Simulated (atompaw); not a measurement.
## How hard is this nobelium PAW (atompaw) potential?

| Item | Value |
| --- | --- |
| Element | No (Z = 102) |
| Generator | atompaw 4.2.0.5 |
| Type | PAW |
| Functional | PBE |
| Relativity | scalar-relativistic |
| Frozen core | [Xe] 4f14 5d10 6s2 |
| Valence charge | 22 |
| Reference configuration | 5f13 6p6 6d1 7s2 7p0 |
| Partial waves | 7s (bound); 7s channel at 0.6 Ry; 6p (bound); 7p (bound, empty); 6d (bound); 6d channel at 0.65 Ry; 5f (bound); 5f channel at 2.65 Ry |
| Local potential | vpsmatchnc scheme with l = 4 at -0.5 Ry, radius 2.50 bohr |
| Core correction | smooth core density matched at 1.60 bohr |
| Augmentation charge | besselshape compensation charge, radius 2.60 bohr; PAW radius 2.90 bohr; waves and projectors: bloechl |

The pseudo-atom Hamiltonian at the reference potential is diagonalised in spherical Bessel functions j_l(qr) that vanish at 20 bohr, with q² up to the cutoff. All-electron valence levels (Ry): 7s -0.3735, 6p -2.1500, 7p -0.0814, 6d -0.1028, 5f -0.8127.

Task: How do the lowest levels (Ry) of each channel move with the cutoff, and are there ghosts?

Result:

| cutoff (Ry) | s #1 | s #2 | p #1 | p #2 | p #3 | d #1 | d #2 | f #1 | f #2 | Σ f·Δε (mRy) |
| --- | --- | --- | --- | --- | --- | --- | --- | --- | --- | --- |
| 8 | -0.3793 | -0.0105 | -0.3643 | -0.0056 | 0.0905 | -0.0679 | 0.0546 | -0.0152 | 0.0947 | 21127.3 |
| 12 | -0.3801 | -0.0105 | -1.0864 | -0.0576 | 0.0537 | -0.0911 | 0.0519 | -0.4379 | 0.0939 | 11278.3 |
| 21 | -0.6920 | -0.3676 | -1.8960 | -0.0769 | 0.0465 | -0.1014 | 0.0509 | -0.7037 | 0.0938 | 2953.7 |
| 30 | -1.4508 | -0.3725 | -2.0980 | -0.0804 | 0.0453 | -0.1023 | 0.0508 | -0.7807 | 0.0938 | 730.0 |
| 45 | -2.2553 | -0.3735 | -2.1461 | -0.0812 | 0.0450 | -0.1026 | 0.0508 | -0.8094 | 0.0937 | 66.0 |
| 55 | -2.3501 | -0.3735 | -2.1491 | -0.0813 | 0.0450 | -0.1027 | 0.0508 | -0.8118 | 0.0937 | 16.3 |
| 80 | -2.3692 | -0.3735 | -2.1500 | -0.0813 | 0.0450 | -0.1028 | 0.0508 | -0.8127 | 0.0937 | 0.3 |
| 100 | -2.3697 | -0.3735 | -2.1500 | -0.0813 | 0.0450 | -0.1028 | 0.0508 | -0.8127 | 0.0937 | 0.0 |
| 400 | -2.3697 | -0.3735 | -2.1500 | -0.0813 | 0.0450 | -0.1028 | 0.0508 | -0.8127 | 0.0937 | 0.0 |

Result: ghost state, extra bound levels that the all-electron valence spectrum of the same l lacks: s at -32.2 eV (a true bound ghost makes a file unfit for plane-wave use); 10 mRy is reached at 60 Ry and 1 mRy at 80 Ry.

Time and hardware: the atompaw run behind this took 12 s on one thread (processor not recorded). Launch command: `atompaw < No.input > No.log`.
